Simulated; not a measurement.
Results of a calculation; reference values are marked as such.
All-electron atom: the americium ion Am4+ in [Hg] 5f5 6p5 7s1 (not the ground configuration). Code: a radial shooting solver on a logarithmic mesh with Libxc functionals. Model: scalar-relativistic Kohn-Sham, r2SCAN, spin-polarised, spherical densities, finite nucleus; open shells are filled with parallel spins first (spin-orbit coupling, left out, can overturn this in heavy ions); meta-GGA in the generalised Kohn-Sham scheme; Fermi nuclear charge, rms radius 5.9048 fm.

Local quantities along the radius. ELF = 1/(1 + alpha^2) is the electron localisation function; alpha = (tau - tau_W)/tau_unif compares the Pauli kinetic energy density with that of the uniform gas (summed over spins); 4 pi r^2 rho is in e/bohr. tau is taken from the large components.

r (bohr)	ELF	alpha	4 pi r^2 rho
0.001558	0.999	0.02670	44.59
0.002112	0.999	0.03390	62.14
0.002885	0.998	0.04639	83.89
0.003941	0.995	0.06942	107.2
0.005341	0.987	0.1146	127.0
0.007297	0.954	0.2184	138.1
0.009889	0.825	0.4606	135.8
0.01351	0.510	0.9809	124.9
0.01831	0.335	1.408	122.9
0.02501	0.486	1.028	146.4
0.0339	0.716	0.6290	180.8
0.04631	0.695	0.6618	183.7
0.06277	0.405	1.211	154.3
0.08575	0.446	1.115	159.7
0.1162	0.700	0.6540	182.5
0.1588	0.478	1.045	137.5
0.2169	0.385	1.264	116.5
0.294	0.711	0.6369	132.1
0.4016	0.495	1.011	78.38
0.5443	0.366	1.317	45.40
0.7435	0.643	0.7454	38.29
1.008	0.452	1.101	21.93
1.377	0.501	0.9987	11.95
1.866	0.462	1.079	5.257
2.549	0.220	1.885	1.480
3.454	0.545	0.9141	0.4033
4.719	0.814	0.4785	0.04940
6.396	0.707	0.6433	0.001382

On this mesh the ELF has minima near r = 0.018, 0.074, 0.18, 0.47, 1.2, 2.5 bohr, which separate the shells, and maxima near 0.040 (0.75), 0.12 (0.70), 0.29 (0.71), 0.74 (0.64), 1.6 (0.54), 5.5 (0.81).

Timing: the calculation behind this took 0.29 s (wall time) on one thread of Arm Neoverse V2. The host was shared with other jobs, which can slow a run.
